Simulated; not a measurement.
Isoelectronic series with 14 electrons, each ion in its NIST ground configuration. Calculated with a radial shooting solver on a logarithmic mesh with Libxc functionals: scalar-relativistic Kohn-Sham, LDA (Slater exchange, Perdew-Wang correlation), spin-polarised, spherical densities, finite nucleus; open shells are filled with parallel spins first (spin-orbit coupling, left out, can overturn this in heavy ions); Fermi nuclear charge, rms radius of each element as measured or else 0.836 A^(1/3) + 0.57 fm. Total energies (hartree) and mean radii <r> (bohr) (* marks an orbital that is empty in some or all of the ions):

ion    configuration  E (hartree)  3p down*   3p up  3s down
W60+    [Ne] 3s2 3p2  -12039.0119    0.1815  0.1814   0.1850
Pb68+   [Ne] 3s2 3p2  -15165.4023    0.1603  0.1602   0.1618
Th76+   [Ne] 3s2 3p2  -18773.6680    0.1430  0.1429   0.1425
Cf84+   [Ne] 3s2 3p2  -22937.0892    0.1287  0.1286   0.1261
Sg92+   [Ne] 3s2 3p2  -27756.5315    0.1165  0.1165   0.1117

Cost: 5 timed runs behind this took 0.12 to 0.14 s of wall time each (median 0.13 s), on one thread (processor not recorded).
